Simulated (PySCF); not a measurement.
## A survey of ³¹P NMR shifts

All values are calculated (PySCF 2.14.0 with density-fitted response routines): σ from GIAO-PBE0/pcSseg-1, geometry: GFN2-xTB. No relativistic terms, one computed conformer, gas phase, rapidly exchanging positions averaged.

Shieldings were converted by a linear fit to measured shifts: ³¹P: δ = 270.09 − 0.828σ (rms 18.1 ppm, 64 shifts vs H3PO4, solution or neat liquid). Occasional misses reach two or three times the rms, and more in compound classes unlike the fitted ones.

Problem. Give the ³¹P shifts of `FC(F)(F)c1ccpcp1`, `C#C[P@@H](=O)C#CP(C)CC`.

Solution. 
```json
{"compound": "[F:1][C:2]([F:3])([F:4])[c:5]1[cH:6][cH:7][p:8][cH:9][p:10]1", "environment": "P8: phosphorus bonded to 2 C, in a 6-membered ring", "δ (ppm)": "241.6"}
{"compound": "[F:1][C:2]([F:3])([F:4])[c:5]1[cH:6][cH:7][p:8][cH:9][p:10]1", "environment": "P10: phosphorus bonded to 2 C, in a 6-membered ring", "δ (ppm)": "219.5"}
{"compound": "[CH:1]#[C:2][P@@H:3](=[O:4])[C:5]#[C:6][P:7]([CH3:8])[CH2:9][CH3:10]", "environment": "P3: phosphorus bonded to 2 C, O, H", "δ (ppm)": "-58.4"}
{"compound": "[CH:1]#[C:2][P@@H:3](=[O:4])[C:5]#[C:6][P:7]([CH3:8])[CH2:9][CH3:10]", "environment": "P7: phosphorus bonded to 3 C", "δ (ppm)": "-61.3"}
```

Problem. Order these by ³¹P shift, lowest first.
A. CSc1ccc(C)pc1
B. CP1C=C1
C. C=C/C([SiH3])=P/c1ccoc1
D. C[Si@@]1(P)C[C@H](O[SiH3])[SiH2]O1
E. CCC#P

Solution. D (-214.3 ppm, phosphorus bonded to Si, 2 H), B (-182.0 ppm, phosphorus bonded to 3 C, in a 3-membered ring), E (-12.5 ppm, phosphorus bonded to C), A (198.5 ppm, phosphorus bonded to 2 C, in a 6-membered ring), C (301.8 ppm, phosphorus bonded to 2 C).

Run times: 7 timed runs behind this (PBE0/pcSseg-1 NMR shielding; inputs of 9 to 22 atoms) needed 19 to 73 s of wall time each (median 58 s), on one thread of various Arm Neoverse and Intel Xeon processors (where recorded). Some hosts were shared, so the times are rough.
